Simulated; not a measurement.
Consider the ligand exchange at the Si–O bond: `[SiH3]O[Si]O[SiH3]` + CH₃SH → `CS[Si]O[SiH3]` + `O[SiH3]`.

Calculated with an electronic-structure code (gas phase, PBE0-D4/def2-TZVP geometries, no zero-point term in ΔE). CBS: MP2 limit from def2 TZ/QZ plus the TZ coupled-cluster correction, frozen cores. This one scheme is used for every species. DFT in def2-TZVPP. One conformer a species, not always the lowest.

```tsv
species	r2SCAN0 energy (Eh)
`[SiH3]O[Si]O[SiH3]`	-1022.57786
CH₃SH	-438.66568
`CS[Si]O[SiH3]`	-1094.10520
`O[SiH3]`	-367.11696
```

(1) Work out ΔE.

Largest T1 diagnostic among the species: 0.014.

Results:

(1) ΔE = (-1094.10520) + (-367.11696) − (-1022.57786) − (-438.66568) = 0.02138 Eh = +56.1 kJ/mol. CCSD(T)/CBS gives +58.2 kJ/mol.

From BLYP to BHLYP (50 % exact exchange), in def2-TZVPP and without D4, ΔE moves by +12.3 kJ/mol. In def2-TZVPP, CCSD(T) changes the Hartree–Fock value by −22.5 kJ/mol (the triples alone add −5.7 kJ/mol) and MP2 changes it by −26.0 kJ/mol.

Wall-clock times of runs on species here: PBE0-D4/def2-TZVP vibrational analysis (4 runs), 7.5 s to 2.5 min each. They ran on 2 to 4 threads of Intel Xeon 6975P-C or Intel Xeon Platinum 8488C (where recorded). Some shared hosts; development build.
